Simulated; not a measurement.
Reactions of FGeH₅OSi₂, SMILES `F[Si]1([SiH3])[O][GeH2]1`.

Computed with an electronic-structure code on PBE0-D4/def2-TZVP structures; ΔE is electronic, products minus reactants. CBS: MP2 limit from def2 TZ/QZ plus the TZ coupled-cluster correction, frozen cores. This one scheme is used for every species. DFT in def2-TZVPP. Elements past krypton have def2 core potentials. For Ge, Te outer-core shells are correlated without core-valence functions, which leaves a few kJ/mol of doubt a bond. Scalar relativity is left out up to krypton. One conformer a species, not always the lowest.

```tsv
reaction	r2SCAN-D4 (eV)	HF/CBS(def2) (eV)	B2PLYP (eV)	CCSD(T)/CBS(def2) (eV)
`F[Si]1([SiH3])[O][GeH2]1` + silanol → disiloxane + `F[SiH]1[O][GeH2]1`	-0.96	-1.40	-1.09	-1.04
`F[Si]1([SiH3])[O][GeH2]1` + `C[O][Al]([OH])[OH]` → `C[O][Al]([OH])[O][SiH3]` + `F[SiH]1[O][GeH2]1`	-1.01	-1.45	-1.13	-1.08
`F[Si]1([SiH3])[O][GeH2]1` + `OCS[SiH3]` → `[SiH3]OCS[SiH3]` + `F[SiH]1[O][GeH2]1`	-0.72	-1.09	-0.85	-0.81
`F[Si]1([SiH3])[O][GeH2]1` + `C=NBF` → `C=NB(F)[SiH3]` + `F[SiH]1[O][GeH2]1`	0.21	0.20	0.20	0.21
`F[Si]1([SiH3])[O][GeH2]1` + `O[SiH2]O` → `O[SiH](O)[SiH3]` + `F[SiH]1[O][GeH2]1`	0.15	0.13	0.15	0.15
`F[Si]1([SiH3])[O][GeH2]1` + `OB(O)[TeH]` → `F[SiH]1[O][GeH2]1` + `OB(O)[Te][SiH3]`	-0.59	-0.68	-0.64	-0.66
`F[Si]1([SiH3])[O][GeH2]1` + `C=C=C(N)F` → `C=C=C(F)N[SiH3]` + `F[SiH]1[O][GeH2]1`	-0.39	-0.63	-0.49	-0.48
```

Largest T1 diagnostic: 0.015, for `F[Si]1([SiH3])[O][GeH2]1`.

Wall-clock times of runs on species here (6 to 13 atoms): PBE0-D4/def2-TZVPP single point (16 runs), 0.9 to 4.3 s each on 2 to 4 threads, plus one NVIDIA H100 GPU for one of the runs; CCSD(T)/def2-TZVPP single point (16 runs), 4.2 s to 5.9 min each on 2 to 4 threads, plus one NVIDIA H100 GPU for 2 of the runs. They ran on various AMD EPYC and Arm Neoverse processors (where recorded). Some hosts and some GPUs were shared with other jobs. The program was a development build.
